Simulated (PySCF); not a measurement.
Several orderings of computed values.

Each SMILES stands for a single optimised conformer of the isolated species, non-relativistic unless stated. Electronic properties by PySCF.

The conformers computed, where there is a choice (atom-mapped SMILES and torsion angles):
- `[CH2:1]=[CH:2][C:3]1=[CH:4][CH2:5]1`: C1–C2–C3–C4 180°
- `[O:1]=[C:2]([OH:3])[CH2:4][CH2:5][CH:6]([F:7])[F:8]`: O1–C2–C4–C5 3°, C2–C4–C5–C6 -68°, C4–C5–C6–F7 -59°, H–O3–C2–O1 0°
- `[CH3:1][CH2:2][PH2+:3][CH3:4]`: C1–C2–P3–C4 180°
- `[CH2:1]=[CH:2][P:3]=[C:4]=[C:5]([F:6])[CH:7]=[CH2:8]`: C1–C2–P3–C4 180°, C4–C5–C7–C8 177°

The conformers of `ClC[SiH]1OCCO1` aren't listed.

(1) Rank by HOMO energy, highest first (PBE0/def2-SVPD at GFN2-xTB geometries).
A. `Cc1cpccc1F`
B. `O=C(O)CCC(F)F`
C. `C=CP=C=C(F)C=C`
D. `C=C=C=CC`
E. `CC[PH2+]C`
F. `ClC[SiH]1OCCO1`
G. `C=CC1=CC1`

(2) Rank by electronic spatial extent ⟨r²⟩ about the centre of nuclear charge, highest first (PBE0/def2-SVPD at GFN2-xTB geometries).
A. `C#C/C=C/C`
B. `Cc1cpccc1F`
C. `C=CP=C=C(F)C=C`
D. `C[Si](C)(C)O[SiH3]`
E. `C=C=C=CC`
F. `CC[PH2+]C`
G. `C=CC1=CC1`
H. `O=C(O)CCC(F)F`

(3) By how much do the two ends of that ranking differ?

(4) Rank by lowest triplet excitation (Tamm–Dancoff), lowest first (TDA PBE0/def2-SVPD at GFN2-xTB geometries).
A. `C(=C)P=C=C(F)C=C`
B. `C[Si](C)(C)O[SiH3]`
C. `C=CC1=CC1`
D. `CC[PH2+]C`
E. `Cc1cpccc1F`
F. `O=C(O)CCC(F)F`

(5) Give the two extremes of that set in kJ/mol.

(6) Rank by HOMO–LUMO gap, highest first (PBE0/def2-SVPD at GFN2-xTB geometries).
A. `C#C/C=C/C`
B. `c1(ccpcc1C)F`
C. `C=CP=C=C(F)C=C`
D. `C1CO[SiH](CCl)O1`
E. `C=CC1=CC1`
F. `CC[PH2+]C`

(7) Give the two extremes of that set in kcal/mol.

(8) Rank by lowest singlet excitation, highest first (TDDFT PBE0/def2-SVPD at GFN2-xTB geometries).
A. `Cc1cpccc1F`
B. `C(C)=C=C=C`
C. `C[Si](C)(C)O[SiH3]`
D. `C=CC1=CC1`
E. `C[PH2+]CC`

(9) Rank by static isotropic polarisability, highest first (PBE0/def2-SVPD at GFN2-xTB geometries).
A. `C=CP=C=C(F)C=C`
B. `C=C=C=CC`
C. `p1ccc(c(C)c1)F`
D. `C[Si](C)(C)O[SiH3]`
E. `C#C/C=C/C`
F. `ClC[SiH]1OCCO1`
G. `FC(CCC(=O)O)F`

Answers

(1) G (-6.60 eV), D (-6.72 eV), C (-6.86 eV), A (-7.00 eV), F (-8.07 eV), B (-8.57 eV), E (-14.70 eV).

(2) C (1655 bohr²), D (1170 bohr²), H (1119 bohr²), B (1081 bohr²), E (583 bohr²), A (559 bohr²), F (519 bohr²), G (435 bohr²).

(3) By 1220 bohr², between `C=CP=C=C(F)C=C` and `C=CC1=CC1`.

(4) A (2.63 eV), C (2.83 eV), E (3.18 eV), F (5.41 eV), B (6.76 eV), D (8.50 eV).

(5) `C=CP=C=C(F)C=C`: 254 kJ/mol; `CC[PH2+]C`: 820 kJ/mol.

(6) F (10.21 eV), D (8.18 eV), A (6.16 eV), B (5.56 eV), E (5.45 eV), C (4.70 eV).

(7) `C=CP=C=C(F)C=C`: 108 kcal/mol; `CC[PH2+]C`: 235 kcal/mol.

(8) E (8.96 eV), C (6.99 eV), D (5.10 eV), A (4.79 eV), B (4.23 eV).

(9) A (118.5 au), C (93.6 au), D (90.9 au), F (76.8 au), B (72.2 au), E (63.2 au), G (57.1 au).

Time and hardware: 9 timed runs behind this (TDDFT PBE0/def2-SVPD; inputs of 11 to 18 atoms) needed 7.1 to 94 s of wall time each (median 33 s), on one thread of various Arm Neoverse and Intel Xeon processors (where recorded). Some hosts were shared, so the times are rough.
